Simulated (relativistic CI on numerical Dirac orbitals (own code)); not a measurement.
# What each ingredient does to the levels of Ds LXIII

Base calculation: Dirac-Coulomb-Breit CI, orbitals from a KLI potential per configuration, model QED, unscaled Slater integrals.

CI space (outside the closed core [Ar] 3d10): 4s2 4p6 4d10 4f2, 4s2 4p6 4d9 4f3, 4s2 4p5 4d10 4f3, 4s2 4p6 4d10 4f 5s, 4s2 4p6 4d10 4f 5p, 4s2 4p6 4d10 5s2, 4s 4p6 4d10 4f3, 4s2 4p6 4d9 4f2 5s, 4s2 4p6 4d10 5s 5p, 4s2 4p6 4d10 4f 5d, 4s2 4p6 4d9 4f 5s2, 4s2 4p6 4d9 4f2 5p, 4s2 4p6 4d10 5s 5d, 4s2 4p6 4d10 5p2, 4s2 4p6 4d10 4f 5f, 4s2 4p6 4d9 4f 5s 5p. Levels of other configurations are missing.

Variants: (1) valence Slater integrals scaled by 0.9; (2) one mean potential for all configurations; (3) only the first 3 configurations. Shifts of the energy above 4s2 4p6 4d10 4f2 3H_4, in eV, for the lowest level and the first level of each name with at least 55 % of one term (blank where a level changes its place among those of its configuration and J or its character, or is not in the variant):

```
                Level     Base    Δ(1)    Δ(2)    Δ(3)
4s2 4p6 4d10 4f2 3H_4    0.000   0.000   0.000   0.000
4s2 4p6 4d10 4f2 3F_2    6.550  -0.558  -0.001  +0.011
4s2 4p6 4d10 4f2 3P_0   23.738  -2.147  -0.002  +0.062
4s2 4p6 4d10 4f2 3H_5   40.633  +0.087  +0.008  -0.005
4s2 4p6 4d10 4f2 3F_3   44.395  -0.235  +0.008  -0.001
4s2 4p6 4d10 4f2 1I_6   52.067  -0.995  +0.008  +0.007
4s2 4p6 4d10 4f2 3P_1   57.417  -1.452  +0.006  +0.020
4s2 4p6 4d10 4f2 3H_6   85.107  -0.296  +0.016  -0.003
4s2 4p6 4d10 4f2 3F_4   86.146  -0.266  +0.016   0.000
4s2 4p6 4d10 4f2 1S_0  112.711  -2.922  +0.014  +0.077
4s2 4p6 4d9 4f3 5G°_2  385.469  +1.872  -0.333  +0.082
```

At this charge energies of transitions that change n are usually good to better than 1 %, and those within a shell (Δn = 0) to a few per cent.

Ionisation energy from the two ground configurations alone: base 4015.42 eV.

LS names give the leading component of a level, which can be under half, so a name can repeat, a term be missing and a line seem to break the LS rules.

Timing: 4 timed runs behind this took 0.42 to 1.8 s of wall time each, on one thread (processor not recorded).
